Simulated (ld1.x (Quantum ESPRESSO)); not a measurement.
**Sr: excitation energies, all-electron against TM**

ld1.x (Quantum ESPRESSO) 7.5 input, shortened:

```
&input
   title='Sr', zed=38., rel=1, dft='PZ', iswitch=3,
   config='[Kr] 4d0 5s0.5 5p0'
 /
 &inputp
   pseudotype=2, tm=.true., lloc=2,
   nlcc=.true., new_core_ps=.true., rcore=0.95
 /
3
4S  1  0   2.00   0.00  2.00  2.00  0.0
4P  2  1   6.00   0.00  1.40  1.40  0.0
4D  3  2   0.00   0.00  2.35  2.35  0.0
 &test
   configts(1)='4s2 4p6 4d0 5s0.5 5p0'
 /
```

Occupied shells without a wave of their own: 5s. They enter only through the test configuration that unscreens the potential, and ld1.x also counts them in the model core charge.

Energies are relative to the spin-unpolarised reference configuration 4s2 4p6 4d0 5s0.5 5p0; without spin polarisation the order of configurations can differ from experiment. Spin-polarised rows fill each open shell by Hund’s rule, majority spin first.

ld1.x takes every shell without a wave as core, so the model core holds the 5s electrons as well and exchange and correlation see them twice. This cancels in the reference configuration, but the file is broken for other ones, and its errors say nothing about a proper core correction.

```tsv
valence configuration	charge	ΔE all-electron (eV)	error AE − PS (meV)
4s2 4p6 4d0 5s2 5p0	0	-11.012	-146
4s2 4p6 4d0 5s1 5p0	+1	-4.949	+6.7
4s2 4p6 4d0 5s0 5p0	+2	6.232	-148
4s2 4p6 4d0 5s1.5 5p0	+0.5	-8.600	-52
4s1 4p6 4d0 5s2 5p0	+1	36.055	+29
4s2 4p6 4d1 5s0 5p0	+1	-3.152	-46
4s2 4p6 4d1 5s1 5p0	0	-8.673	-143
4s2 4p6 4d0 5s0.5 5p0 (spin-polarised)	+1.5	-0.058	-15
4s2 4p6 4d0 5s1 5p0 (spin-polarised)	+1	-5.126	-28
```

Levels in the configuration 4s2 4p6 4d0 5s1.5 5p0:

| level | all-electron (eV) | pseudo (eV) |
| --- | --- | --- |
| 4s | -43.956 | -43.804 |
| 4p | -25.880 | -25.755 |
| 5s | -6.037 | -5.877 |

Timing: the run behind this needed 1.8 s of wall time on one thread (processor not recorded).
